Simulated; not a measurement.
C$_{2}$H$_{6}$BO$_{2}$, charge +1, singlet, at a GFN2-xTB geometry (a state made from the parent by changing its charge). Base run: MP2/def2-SVP run with an electronic-structure code.

Input for the program:
Input:
```yaml
crystal:
  periodic: [false, false, false]
  atoms:
    - {symbol: C, position_ang: [2.57107882, 0.39812957, 0.27643580]}
    - {symbol: O, position_ang: [1.18896091, 0.12638107, 0.27170572]}
    - {symbol: B, position_ang: [0.00093507, -0.00662441, 0.00002942]}
    - {symbol: O, position_ang: [-1.17715504, -0.21001889, -0.27133430]}
    - {symbol: C, position_ang: [-2.58048468, -0.33149444, -0.27673172]}
    - {symbol: H, position_ang: [2.72426115, 1.46650936, 0.43936468]}
    - {symbol: H, position_ang: [3.02888197, -0.17135893, 1.08740417]}
    - {symbol: H, position_ang: [3.00306109, 0.09881213, -0.67998314]}
    - {symbol: H, position_ang: [-2.91391717, -0.73034551, 0.68278765]}
    - {symbol: H, position_ang: [-3.02319774, 0.65128439, -0.44876934]}
    - {symbol: H, position_ang: [-2.86177643, -1.01248767, -1.08214696]}
basis:
  gaussian:
    orbitals: def2-SVP
total_charge: 1
magnetization: {spin_polarized: false}
correlation: {method: mp2}
```

Each row names what was changed in the base input (with any setting that the change needs).

```
change                        ΔE vs base (kcal/mol)  SCF-reference <S^2>
----------------------------  ---------------------  -------------------
base                                          0.000                0.000
charge = 2; multiplicity = 4                      ?                    ?
charge = 0; multiplicity = 2                 -51.35                0.754
reference = unrestricted                      0.000                0.000
charge = 1; multiplicity = 3                  227.6                2.016
charge = 3; multiplicity = 1                  932.1                0.000
charge = 1; multiplicity = 5                      ?                    ?
charge = 2; multiplicity = 2                  415.0                0.867
```

Complete the blanks.


- charge = 2; multiplicity = 4, ΔE vs base (kcal/mol): 636.6
- charge = 2; multiplicity = 4, SCF-reference <S^2>: 3.774
- charge = 1; multiplicity = 5, ΔE vs base (kcal/mol): 429.7
- charge = 1; multiplicity = 5, SCF-reference <S^2>: 6.017

All states are at the same geometry, so the differences are vertical. Another spin state of an ion may lie lower. Anions depend strongly on diffuse functions, and one that lies above the neutral species isn't bound at this level. A row whose <S^2> is well above S(S+1) is a mixture of spin states.
